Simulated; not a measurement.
Species: GaO$_{2}$, charge 0, multiplicity 2. SMILES: [O][Ga][O]
Coordinates optimised at B3LYP-D3(BJ)/def2-TZVP:
```
Ga
O 1 1.6959
O 1 1.6959 2 180.00
```
Charge 0, spin multiplicity 2.

Quantity: vertical ionisation energy (to the triplet state of charge +1; each state is the SCF solution reached for its spin; for the doublet T1 is 0.058), in eV. The B3LYP doublet keeps the two O atoms equivalent; the wB97M-V and wB97X-V doublets are symmetry-broken, with the hole mainly on one O (dipoles 2.5 and 2.3 D). Cores are frozen in the correlated levels unless marked. Open shells are spin-unrestricted. No spin-orbit coupling. The frozen core is the preceding noble-gas configuration, with the filled d and f shells of earlier blocks. No relativistic terms. 

```csv
level,program,vertical ionisation energy (eV)
B3LYP/def2-TZVPD,unnamed code,10.69
wB97M-V/def2-TZVPD,unnamed code,10.19
wB97X-V/def2-TZVPD,unnamed code,10.16
CCSD/aug-cc-pVDZ,unnamed code,?
```

Complete the blanks.


- CCSD/aug-cc-pVDZ, vertical ionisation energy (eV): 9.97
